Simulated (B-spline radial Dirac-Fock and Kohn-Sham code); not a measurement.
## Binding energies of Fr⁴³⁺ at several levels of theory

System: francium as Fr⁴³⁺, configuration [Kr] 4d8.

The density-functional columns are spherical, spin-unpolarised Dirac-Kohn-Sham results without Breit or QED terms: −ε is minus the orbital energy of the initial state and ΔSCF the difference of two total energies. The reference in the last column comes from Dirac-Fock (average of configuration) total-energy differences with a finite nucleus, the Breit interaction including its frequency dependence, and self-energy and vacuum-polarisation corrections. All numbers are from a radial atomic solver, in eV; a selection of levels is shown. For the 1s level of heavy atoms much of the gap between ΔSCF and the reference is the Breit and QED part, -607.0 eV here; for other levels the error of the functional can be larger.

```
level    LDA −ε  LDA ΔSCF  Dirac-Fock
   1s  102970.5  103704.2    103105.4
   2s   20415.2   20578.2     20624.0
2p1/2   19739.4   19943.2     19883.9
2p3/2   16834.0   17003.1     17009.1
   3s    6471.9    6538.0      6598.2
3p1/2    6166.7    6236.7      6269.8
3p3/2    5496.0    5559.4      5597.7
   4s    2819.0    2853.8      2880.3
4p1/2    2683.8    2719.0      2730.8
4p3/2    2476.4    2509.1      2524.0
   4d    2236.0    2269.4      2267.0
```

Values without a named source are computed, but for edge energies of neutral atoms, which are taken from tables.
